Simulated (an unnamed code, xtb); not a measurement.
GFN2-xTB against CCSD(T) for [BFH]+, multiplicity 1. Each level is taken at its own relaxed geometries (xtb for GFN2-xTB; the unnamed code for the rest; where no basis is named, def2-TZVP; correlated levels with the program's default frozen cores; DFT functionals carry a dispersion term only where D3 is named).

The structure compared is the lowest at CCSD(T) among those that both levels reach and that pass the checks made (modes over 15 cm⁻¹, clear bonding, no singlet with degenerate open orbitals and, where defined, T1 under 0.022 for singlets or 0.03 for open shells and <S²> within 0.1 of the pure value). Its geometry at GFN2-xTB:

```xyz
3

B      0.0031    -0.0026     0.0069
F     -0.4573     0.3919    -1.0259
H      0.4542    -0.3892     1.0189
```
Charge +1, spin multiplicity 1.

| quantity | GFN2-xTB | HF | MP2 | CCSD(T) |
|---|---|---|---|---|
| mean B–H bond (Å) | 1.174 | 1.169 | 1.176 | [?] |
| mean F–B bond (Å) | 1.198 | 1.201 | 1.218 | [?] |
| highest mode (cm⁻¹) | 2616 | 2958 | 2895 | [?] |
| harmonic zero-point energy (kcal/mol) | 8.00 | 8.96 | 8.63 | [?] |

Problem. Estimate the withheld CCSD(T) values from the levels shown.

Solution. 
- mean B–H bond (Å), CCSD(T): 1.179
- mean F–B bond (Å), CCSD(T): 1.218
- highest mode (cm⁻¹), CCSD(T): 2854
- harmonic zero-point energy (kcal/mol), CCSD(T): 8.54

GFN2-xTB − CCSD(T): mean B–H bond (Å) -0.006; mean F–B bond (Å) -0.020; highest mode (cm⁻¹) -238; harmonic zero-point energy (kcal/mol) -0.54.

The ab initio and DFT runs are restricted. Only some starts were tried; other isomers or loose complexes may lie lower. Modes are matched by rank, not by symmetry. 

CCSD(T) is a level with limits of its own, so these are differences from it and not errors. Differences are taken before rounding.
Bonds are judged by distance (1.2 times the sum of covalent radii, 1.32 for bridging hydrogen, 1.5 where pieces are held stiffly; atoms across a flat four-ring of two O, N, S or halogen bridges, and doubly bridged s-block atoms, are not joined).
